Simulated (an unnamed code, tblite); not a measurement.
Removing and adding an electron: Mo(OMe)5 (C5H15MoO5). The state is a doublet with charge 0. Geometry: r2SCAN-D4/def2-SVP. The unnamed code, gas phase; energy differences of separate SCF runs; the oxidised species is a singlet (the triplet lies 1.86 eV higher at PBE0-D4/def2-TZVP); the reduced species is a triplet (the singlet lies 0.57 eV higher at PBE0-D4/def2-TZVP).

```
atom    x (Å)    y (Å)    z (Å)
 Mo1   0.0128   0.0824   0.2321
  O2  -0.5339  -1.2244  -1.0949
  C3   0.0601  -2.4210  -1.5140
  H4   1.1505  -2.4096  -1.3322
  H5  -0.1272  -2.5836  -2.5912
  H6  -0.3692  -3.2830  -0.9668
  O7   0.7135   1.4732   1.3633
  C8   0.2223   2.7643   1.5829
  H9  -0.1808   3.1959   0.6467
 H10   1.0255   3.4191   1.9652
 H11  -0.5928   2.7487   2.3324
 O12   1.7469  -0.6527   0.0997
 C13   2.9732  -0.2186   0.6514
 H14   2.8344   0.6692   1.2894
 H15   3.6740   0.0236  -0.1662
 H16   3.4075  -1.0378   1.2499
 O17  -1.1554  -0.6076   1.5052
 C18  -2.2027  -1.5458   1.4564
 H19  -3.1457  -1.0624   1.7621
 H20  -1.9887  -2.3710   2.1563
 H21  -2.3153  -1.9484   0.4341
 O22  -0.5170   1.4399  -0.9659
 C23  -1.0634   1.3876  -2.2645
 H24  -0.3623   1.8572  -2.9760
 H25  -2.0083   1.9576  -2.2820
 H26  -1.2580   0.3469  -2.5733
```

In the def2 sets Mo takes a core potential; there is no spin–orbit coupling. The xTB rows come from tblite. No other spin state of charge 0 was run.

```
               level  −HOMO (eV)  vertical IE (eV)  −LUMO (eV)  vertical EA (eV)  HOMO–LUMO gap (eV)  IE − EA (eV)                       remarks
            GFN1-xTB           –             10.46           –              4.69                   –          5.76                             –
            GFN2-xTB           –             10.17           –              4.25                   –          5.92                             –
    PBE-D4/def2-TZVP        3.75              6.44        2.84              0.28                0.91          6.16  HOMO above zero (-1 triplet)
   PBE0-D4/def2-TZVP        5.66              7.16        2.25              0.81                3.41          6.36  HOMO above zero (-1 triplet)
r2SCAN0-D4/def2-TZVP        6.00              7.35        2.32              0.98                3.68          6.37  HOMO above zero (-1 triplet)
```

   A HOMO above zero means that the electron is unbound at that level or that self-interaction error raises the level; the energy of removing that electron tells which. HOMO and LUMO are the levels of the spin that leaves or enters (xTB has no such levels and no spin-polarisation term). Other spin states of the ions may lie lower, which would lower the ionisation energy or raise the affinity. Raw xTB energy differences between charge states are shifted by several eV; the methods need an empirical correction for them. Sets without diffuse functions give affinities that are too small.

Wall time of the runs with 26 atoms in the input: PBE-D4/def2-TZVP single point in the unnamed code (3 runs), 9.5 to 21 s each on 4 threads; PBE0-D4/def2-TZVP single point in the unnamed code (3 runs), 22 to 46 s each on 4 threads; r2SCAN0-D4/def2-TZVP single point in the unnamed code (3 runs), 28 to 62 s each on 4 threads. They ran on Arm Neoverse V1. The times give a sense of scale, and aren't a controlled comparison. The hosts were shared, and the unnamed code was a development build.
